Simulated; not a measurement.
Input (HF/def2-QZVPP):
A basis named .json is the Basis Set Exchange file of that set.

Input:
```yaml
crystal:
  periodic: [false, false, false]
  atoms:
    - {symbol: Ge, position_ang: [0.00055146, -0.00516327, 0.54068547]}
    - {symbol: Cl, position_ang: [1.17608187, 1.39339809, -0.49682065]}
    - {symbol: Cl, position_ang: [-1.17711991, -1.38367900, -0.52094022]}
basis:
  gaussian:
    orbitals: def2-QZVPP.json
hamiltonian:
  xc: hf
total_charge: 1
magnetization: {spin_polarized: true, initial_magnetization: 1}
```

Output:

```
Functional definition: HF
integrals: 0.18 GiB planned
1495 factors; their error is unknown
mean field: 1.42 GiB planned
mean field evaluation 1: about -81473.2882 eV, gradient 2.0e1 eV
mean field evaluation 2: about -81475.1433 eV, gradient 1.4e1 eV
mean field evaluation 4: about -81475.9535 eV, gradient 1.4e0 eV
mean field evaluation 8: about -81475.9900 eV, gradient 1.0e-1 eV
mean field evaluation 16: about -81476.7086 eV, gradient 6.2e-5 eV
mean field -81476.70862089 eV, -2994.2138149209 hartree, gradient 2.6e-5 eV, S^2 0.773147; 0 other end points of the search recorded, 0 dependent functions left out
reference -81476.70862089 eV, -2994.2138149209 hartree; 33, 32 occupied and 196, 197 virtual orbitals, 1495 factors
Total energy: -81476.70862089 eV, -2994.2138149209 hartree
```
